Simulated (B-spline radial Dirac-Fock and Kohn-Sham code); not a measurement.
## Two-hole binding energies of Es⁸¹⁺

System: Es⁸¹⁺ in the configuration [Ne] 3s2 3p6.

Level of theory: relaxed Dirac-Fock hole states (ΔSCF) with Breit and QED corrections and a finite nucleus; a radial B-spline solver. U is the two-hole binding energy less the two single-hole energies, the effective repulsion of the holes after relaxation. Each two-hole energy is an average over J within one jj subconfiguration.

```csv
holes,E(a) (eV),E(b) (eV),E(ab) (eV),U (eV)
1s⁻¹ 2p1/2⁻¹,145962.1,33264.4,180095.2,868.7
1s⁻¹ 2p3/2⁻¹,145962.1,27692.6,174277.9,623.2
1s⁻¹ 3p1/2⁻¹,145962.1,13064.0,159367.6,341.4
1s⁻¹ 3p3/2⁻¹,145962.1,11571.4,157809.1,275.6
2s⁻²,34120.9,34120.9,68729.1,487.2
2s⁻¹ 2p1/2⁻¹,34120.9,33264.4,67866.1,480.7
2p1/2⁻²,33264.4,33264.4,67152.4,623.5
2s⁻¹ 2p3/2⁻¹,34120.9,27692.6,62239.1,425.5
2p1/2⁻¹ 2p3/2⁻¹,33264.4,27692.6,61456.6,499.6
2p3/2⁻²,27692.6,27692.6,?,?
2s⁻¹ 3p1/2⁻¹,34120.9,13064.0,47450.9,265.9
2s⁻¹ 3p3/2⁻¹,34120.9,11571.4,45928.9,236.6
2p3/2⁻¹ 3p1/2⁻¹,27692.6,13064.0,41020.7,264.1
3p1/2⁻²,13064.0,13064.0,26338.7,210.6
```

Question: Give the missing two-hole energy and U.

Answer: E(ab) = 55847.5 eV and U = 462.3 eV.

Values without a named source are computed, but for edge energies of neutral atoms, which are taken from tables.
